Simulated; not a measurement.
Exchange energies: the exact (Fock) value of the Kohn-Sham orbitals and density-functional approximations, in hartree. Species: Og [Rn] 5f14 6d10 7s2 7p6; Sn3+ [Kr] 4d10 5s1; Re57+ [Ar]; Bi4+ [Xe] 4f14 5d10 6s1; As [Ar] 3d10 4s2 4p3. Calculated with a radial shooting solver on a logarithmic mesh with Libxc functionals: non-relativistic Kohn-Sham, LDA (Slater exchange, Perdew-Wang correlation), spin-polarised, spherical densities, point nucleus. Every spin shell is full or empty, so the densities are truly spherical. Functionals are evaluated on that one density, not self-consistently.

exact: Og -645.651; Sn3+ -157.950; Re57+ -163.545; Bi4+ -365.011; As -81.3170
LDA: Og -624.88; Sn3+ -150.26; Re57+ -153.15; Bi4+ -351.27; As -76.769
B88: Og -645.74; Sn3+ -157.98; Re57+ -163.91; Bi4+ -365.17; As -81.484
revPBE: Og -643.74; Sn3+ -157.49; Re57+ -163.49; Bi4+ -364.00; As -81.254
PW91: Og -645.65; Sn3+ -157.92; Re57+ -163.69; Bi4+ -365.09; As -81.448
B86b: Og -645.24; Sn3+ -157.93; Re57+ -163.87; Bi4+ -364.92; As -81.492
G96: Og -648.55; Sn3+ -158.49; Re57+ -164.36; Bi4+ -366.64; As -81.684
APBE: Og -646.55; Sn3+ -158.42; Re57+ -164.52; Bi4+ -365.80; As -81.798
TPSS: Og -642.18; Sn3+ -157.49; Re57+ -163.77; Bi4+ -363.35; As -81.369
r2SCAN: Og -643.71; Sn3+ -157.79; Re57+ -163.50; Bi4+ -364.29; As -81.381
MS2: Og -641.05; Sn3+ -157.01; Re57+ -163.26; Bi4+ -362.51; As -81.080

Cost: 5 timed runs behind this took 0.16 to 0.52 s of wall time each (median 0.3 s), on one thread (processor not recorded).
